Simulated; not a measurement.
Consider the ligand exchange at the In–C bond: `[CH3][In]([NH2])[O][SiH3]` + HCl → `[NH2][In]([Cl])[O][SiH3]` + CH₄.

Program: an electronic-structure code. Geometries: PBE0-D4/def2-TZVP. ΔE: electronic, gas phase. CBS: MP2 limit from def2 TZ/QZ plus the TZ coupled-cluster correction, frozen cores. This one scheme is used for every species. Functionals use def2-TZVPP. def2 core potentials past Kr. For In outer-core shells are correlated without core-valence functions, which leaves a few kJ/mol of doubt a bond. One conformer a species, not always the lowest.

**Question.** Is it downhill or uphill in electronic energy at CCSD(T)/CBS, and by how much? (Estimate.)

**Answer.** The program gave: Downhill: ΔE = -124.0 kJ/mol.

**Question.** What do these levels give: B2PLYP, HF/def2-SVP, CCSD(T)/def2-SVP, HF/def2-TZVPP, HF/def2-QZVPP, HF/CBS(def2)? (Best estimate.)

**Answer.** Computed: B2PLYP -129.4, HF/def2-SVP -159.6, CCSD(T)/def2-SVP -137.6, HF/def2-TZVPP -153.8, HF/def2-QZVPP -153.3, HF/CBS(def2) -153.2 kJ/mol.

Largest T1 diagnostic among the species: 0.014.

At CCSD(T), def2-SVP lies −13.7 kJ/mol from the extrapolated value and def2-TZVPP +2.4 kJ/mol. From PBE to PBE0 (25 % exact exchange), in def2-TZVPP and without D4, ΔE moves by −4.6 kJ/mol. Leaving LDA and LC-ωPBE aside and taking each functional with its dispersion term where it has one, the values, not all of them listed here, spread over 15.3 kJ/mol, from BHLYP-D4 to PBE-D4. LDA lies +11.9 kJ/mol from PBE without D4.

Wall times of runs on species here (2 to 13 atoms): BHLYP-D4/def2-TZVPP single point (4 runs), 0.25 to 4.8 s each on 2 to 4 threads, plus one NVIDIA H100 GPU for one of the runs; PBE0-D4/def2-TZVP vibrational analysis (4 runs), 1.5 s to 3.5 min each on 2 to 4 threads, plus one NVIDIA H100 GPU for one of the runs. They ran on AMD EPYC 7R13 or Arm Neoverse V1 (where recorded). Some hosts and some GPUs were shared with other jobs. The program was a development build.
